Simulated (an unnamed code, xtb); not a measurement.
# Relative energy of two isomers of CH5BFSi

Structure X: `CB(F)[SiH2]`, a doublet. Structure Y: `FBC[SiH2]`, a doublet. Both are isolated molecules in the gas phase, relaxed with PBE0-D3(BJ)/def2-SVP; the shapes shown needn't be the lowest conformers.

X (Å):

```xyz
9

C    -1.0827   -0.7208    0.4071
B     0.3755   -0.2410    0.1009
F     1.3681   -0.6724    0.8860
Si    0.8279    0.9762   -1.3950
H    -1.8453   -0.3309   -0.2810
H    -1.1192   -1.8242    0.3829
H    -1.3564   -0.4278    1.4360
H     2.1975    1.4616   -1.7212
H    -0.2193    1.5039   -2.3138
```

Y (Å):

```yaml
atoms:
  - { symbol: C, position_ang: [-0.3211, 0.5982, -0.3662] }
  - { symbol: B, position_ang: [-0.3109, -0.2436, -1.6682] }
  - { symbol: F, position_ang: [-1.2610, -1.1457, -1.8810] }
  - { symbol: Si, position_ang: [0.7456, -0.2577, 0.9510] }
  - { symbol: H, position_ang: [0.1329, 1.5894, -0.5254] }
  - { symbol: H, position_ang: [-1.3335, 0.7089, 0.0599] }
  - { symbol: H, position_ang: [0.5531, -0.1593, -2.5146] }
  - { symbol: H, position_ang: [0.1591, -1.5722, 1.3576] }
  - { symbol: H, position_ang: [0.9343, 0.6209, 2.1475] }
```

Problem. Estimate which is lower in electronic energy at CCSD(T)/def2-SVP + ΔMP2/def2-TZVPP, and by roughly how much.

Solution. Too close to call at this level: CCSD(T)/def2-SVP + ΔMP2/def2-TZVPP gives E(Y) − E(X) = −0.024 eV.

The same difference at several levels:

```tsv
level	geometry	E(Y) − E(X) (eV)	departure from the last row (eV)	job, with rough time for the two
PBE0-D3(BJ)/def2-SVP	PBE0-D3(BJ)/def2-SVP	+0.097	+0.122	optimisation, 2 min
HF/def2-SVP	PBE0-D3(BJ)/def2-SVP	−0.148	−0.123	part of the CCSD(T) run
MP2/def2-SVP	PBE0-D3(BJ)/def2-SVP	−0.076	−0.052	part of the CCSD(T) run
CCSD(T)/def2-SVP	PBE0-D3(BJ)/def2-SVP	0.000	+0.025	single point
CCSD(T)/def2-SVP + ΔMP2/def2-TZVPP	PBE0-D3(BJ)/def2-SVP	−0.024		single point, 29 s
```

As drawn, Y has 1 C–Si, 1 B–H in place of 1 B–Si, 1 C–H.

The largest departure from CCSD(T)/def2-SVP + ΔMP2/def2-TZVPP is that of HF/def2-SVP, 0.123 eV. Levels run at GFN2-xTB geometries aren't shown. The last row adds to CCSD(T) the change of the MP2 difference between the two basis sets, here −0.025 eV.

With harmonic frequencies from PBE0-D3(BJ)/def2-SVP (ideal gas, rigid rotor, one conformer each, 298.15 K, 1 atm): the zero-point term adds −0.003 eV; ΔH is −0.046 and ΔG −0.014 eV.

Open shells are spin-unrestricted. The correlated steps freeze 8 core orbitals. Mirror images aren't counted in ΔG. Run with the unnamed code; the last row on 2 threads of Arm Neoverse V1 on a shared host.
